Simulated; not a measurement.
Reactions of C2H7NOSn, SMILES `N=C(O)[CH2][SnH3]`.

Isolated molecules relaxed with PBE0-D4/def2-TZVP; ΔE leaves out vibrations. CBS: MP2 limit from def2 TZ/QZ plus the TZ coupled-cluster correction, frozen cores. This one scheme is used for every species. Functionals use def2-TZVPP. def2 core potentials past Kr. For Br, Sn outer-core shells are correlated without core-valence functions, which leaves a few kJ/mol of doubt a bond. Scalar relativity is left out up to krypton. One conformer a species, not always the lowest.

```csv
reaction,PBE0-D4 (eV),ωB97X-V (eV),B2PLYP (eV),ωB97M-V (eV),CCSD(T)/CBS(def2) (eV)
`N=C(O)[CH2][SnH3]` + `COC(=N)O` → `CO[C](=N)[SnH3]` + `N=C(O)CO`,1.01,0.95,0.92,0.96,0.93
`N=C(O)[CH2][SnH3]` + `C[SiH](F)Br` → `C[SiH](F)[SnH3]` + `N=C(O)CBr`,1.35,1.40,1.41,1.44,1.45
`N=C(O)[CH2][SnH3]` + `Cl[SiH2]Br` → `[Br][SnH3]` + `N=C(O)C[SiH2]Cl`,-0.32,-0.34,-0.31,-0.32,-0.27
`N=C(O)[CH2][SnH3]` + CH₃SH → `CS[CH2][SnH3]` + `N=CO`,0.34,0.34,0.32,0.34,0.32
`N=C(O)[CH2][SnH3]` + `OCO[SiH3]` → `[SiH3][O][SnH3]` + `N=C(O)CCO`,-0.70,-0.77,-0.76,-0.75,-0.79
`N=C(O)[CH2][SnH3]` + `FCS[SiH2]Cl` → `FC[S][SnH3]` + `N=C(O)C[SiH2]Cl`,-0.15,-0.17,-0.16,-0.17,-0.15
`N=C(O)[CH2][SnH3]` + `O=CO` → `O=C[O][SnH3]` + `CC(=N)O`,-0.58,-0.67,-0.67,-0.64,-0.64
`N=C(O)[CH2][SnH3]` + `C#CN` → `C#C[NH][SnH3]` + `CC(=N)O`,-0.19,-0.24,-0.26,-0.21,-0.21
`N=C(O)[CH2][SnH3]` + `C#CC(O)Cl` → `C#C[CH](Cl)[SnH3]` + `N=C(O)CO`,0.28,0.26,0.27,0.27,0.26
`N=C(O)[CH2][SnH3]` + H₂O → `N=C(O)CO` + `[SnH4]`,0.79,0.72,0.78,0.76,0.94
```

Largest T1 diagnostic: 0.017, for `O=C[O][SnH3]`.

Wall times of runs on species here (3 to 13 atoms): PBE0-D4/def2-TZVPP single point (27 runs), 0.2 to 7 s each on 2 to 4 threads, plus one NVIDIA H100 GPU for one of the runs; CCSD(T)/def2-TZVPP single point (27 runs), 0.3 s to 9.5 min each on 2 to 4 threads, plus one NVIDIA H100 GPU for 2 of the runs. They ran on various AMD EPYC, Arm Neoverse and Intel Xeon processors (where recorded). Some hosts and some GPUs were shared, and the program was a development build.
